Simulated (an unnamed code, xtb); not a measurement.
# C4H10Si: 11 structures ranked

11 gas-phase structures of C4H10Si, from a drawn sample of its isomers (lower ones may exist). Each was relaxed with GFN2-xTB; where two conformers were screened, the lower at r2SCAN-D4/def2-SVP//GFN2-xTB is listed:

A. `C=C(C)[SiH2]C`, a singlet
B. `C[C@@H]1C[C@H]1[SiH3]`, a singlet
C. `[SiH3]CC1CC1`, a singlet
D. `CC/C=C\[SiH3]`, a singlet
E. `C=CCC[SiH3]`, a singlet
F. `C[C@@H]1CC[SiH2]1`, a singlet
G. `C/C=C(/C)[SiH3]`, a singlet
H. `C[SiH]1CCC1`, a singlet
I. `C[C@@H]1C[C@@H]1[SiH3]`, a singlet
J. `C=CC[SiH2]C`, a singlet
K. `C/C=C/C[SiH3]`, a singlet

Question: Estimate their order in r2SCAN-D4/def2-SVP//GFN2-xTB energy at these geometries, lowest first.

Answer: Calculated order at r2SCAN-D4/def2-SVP//GFN2-xTB: H (0.0), J (4.5), A (4.7), F (9.8), K (10.9), G (11.2), D (13.2), B (14.0), I (15.0), E (15.5), C (16.6) kcal/mol. Less than 1 kcal/mol parts J and A; K and G; D and B; B and I; I and E, so the order within those pairs means little.

Energies above the lowest of each column, in kcal/mol; the last columns are at r2SCAN-D4/def2-SVP geometries and were run for some of them only (a dash: not run or not comparable):

```json
{"structure": "H", "GFN2-xTB": "7.7", "HF/STO-3G": "0.0", "r2SCAN-D4/def2-SVP//GFN2-xTB": "0.0", "r2SCAN-D4/def2-SVP": "0.0", "CCSD(T)/def2-SVP + ΔMP2/def2-TZVPP": "0.0"}
{"structure": "J", "GFN2-xTB": "12.1", "HF/STO-3G": "26.4", "r2SCAN-D4/def2-SVP//GFN2-xTB": "4.5", "r2SCAN-D4/def2-SVP": "5.8", "CCSD(T)/def2-SVP + ΔMP2/def2-TZVPP": "4.3"}
{"structure": "A", "GFN2-xTB": "11.6", "HF/STO-3G": "25.1", "r2SCAN-D4/def2-SVP//GFN2-xTB": "4.7", "r2SCAN-D4/def2-SVP": "5.7", "CCSD(T)/def2-SVP + ΔMP2/def2-TZVPP": "3.8"}
{"structure": "F", "GFN2-xTB": "2.4", "HF/STO-3G": "11.0", "r2SCAN-D4/def2-SVP//GFN2-xTB": "9.8", "r2SCAN-D4/def2-SVP": "9.2", "CCSD(T)/def2-SVP + ΔMP2/def2-TZVPP": "10.2"}
{"structure": "K", "GFN2-xTB": "3.5", "HF/STO-3G": "32.4", "r2SCAN-D4/def2-SVP//GFN2-xTB": "10.9", "r2SCAN-D4/def2-SVP": "12.1", "CCSD(T)/def2-SVP + ΔMP2/def2-TZVPP": "–"}
{"structure": "G", "GFN2-xTB": "2.9", "HF/STO-3G": "32.9", "r2SCAN-D4/def2-SVP//GFN2-xTB": "11.2", "r2SCAN-D4/def2-SVP": "12.5", "CCSD(T)/def2-SVP + ΔMP2/def2-TZVPP": "–"}
{"structure": "D", "GFN2-xTB": "6.0", "HF/STO-3G": "34.4", "r2SCAN-D4/def2-SVP//GFN2-xTB": "13.2", "r2SCAN-D4/def2-SVP": "–", "CCSD(T)/def2-SVP + ΔMP2/def2-TZVPP": "–"}
{"structure": "B", "GFN2-xTB": "0.0", "HF/STO-3G": "28.1", "r2SCAN-D4/def2-SVP//GFN2-xTB": "14.0", "r2SCAN-D4/def2-SVP": "–", "CCSD(T)/def2-SVP + ΔMP2/def2-TZVPP": "–"}
{"structure": "I", "GFN2-xTB": "0.3", "HF/STO-3G": "29.3", "r2SCAN-D4/def2-SVP//GFN2-xTB": "15.0", "r2SCAN-D4/def2-SVP": "–", "CCSD(T)/def2-SVP + ΔMP2/def2-TZVPP": "–"}
{"structure": "E", "GFN2-xTB": "8.6", "HF/STO-3G": "37.0", "r2SCAN-D4/def2-SVP//GFN2-xTB": "15.5", "r2SCAN-D4/def2-SVP": "–", "CCSD(T)/def2-SVP + ΔMP2/def2-TZVPP": "–"}
{"structure": "C", "GFN2-xTB": "2.4", "HF/STO-3G": "30.5", "r2SCAN-D4/def2-SVP//GFN2-xTB": "16.6", "r2SCAN-D4/def2-SVP": "–", "CCSD(T)/def2-SVP + ΔMP2/def2-TZVPP": "–"}
```

CCSD(T)/def2-SVP + ΔMP2/def2-TZVPP puts H lowest of those it was run on; GFN2-xTB picks B. CCSD(T)/def2-SVP + ΔMP2/def2-TZVPP orders those it was run on as H (0.0), A (3.8), J (4.3), F (10.2) kcal/mol. Less than 1 kcal/mol parts A and J, so the order within that pair means little. Flexible structures stand in one conformer each, not always the lowest. Frequencies (GFN2-xTB) were run for A, F, H, J alone. The ΔMP2 step shifts differences by up to 3.2 kcal/mol, which makes them less sure. ΔMP2 is the change of the MP2 energy from the smaller to the larger basis.

Over these structures GFN2-xTB departs from r2SCAN-D4/def2-SVP//GFN2-xTB by 6.9 kcal/mol on average once a common shift is removed. The r2SCAN-D4/def2-SVP//GFN2-xTB energy: about 3 s on a shared host (unnamed code).

Hardware used for the timed runs behind this: 2 threads of Intel Xeon at 2.7 GHz. The machines were shared with other jobs. The unnamed code was a development build.
